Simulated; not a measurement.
Reaction (cleavage of the Al–Si bond): `C[NH][AlH][SiH3]` + `O[SiH3]` → `C[NH][AlH][O][SiH3]` + SiH₄

Calculated with an electronic-structure code (gas phase, PBE0-D4/def2-TZVP geometries, no zero-point term in ΔE). CCSD(T)/CBS is the MP2 limit (def2-TZVPP, def2-QZVPP) plus CCSD(T) − MP2 in def2-TZVPP, frozen cores. This one scheme is used for every species. DFT in def2-TZVPP. Each species was taken in one conformer, which may not be the lowest.

```json
{"level": "r2SCAN-D4", "ΔE (kJ/mol)": "-153.5"}
{"level": "ωB97M-V", "ΔE (kJ/mol)": "-160.7"}
```

(1) What does CCSD(T)/CBS give? (Best estimate.)

Largest T1 diagnostic among the species: 0.013.

## Answers

(1) The calculation gave: -157.0 kJ/mol. The listed levels differ from it by 3.5, -3.7 kJ/mol.

In def2-TZVPP, CCSD(T) changes the Hartree–Fock value by +23.5 kJ/mol (the triples alone add +3.6 kJ/mol) and MP2 changes it by +14.4 kJ/mol. From PBE to PBE0 (25 % exact exchange), in def2-TZVPP and without D4, ΔE moves by −8.7 kJ/mol.

CCSD(T)/CBS has its own doubt, a few kJ/mol and more with outer-core shells, so smaller differences from it don't rank the levels.

Wall times of runs on species here (5 to 13 atoms): PBE0-D4/def2-TZVPP single point (4 runs), 0.45 to 4.2 s each; PBE0-D4/def2-TZVP relaxation (4 runs), 2 s to 1.9 min each. They ran on 2 to 4 threads of Arm Neoverse V1 or Intel Xeon Platinum 8375C (where recorded). Some hosts were shared, so the times are rough. The program was a development build.
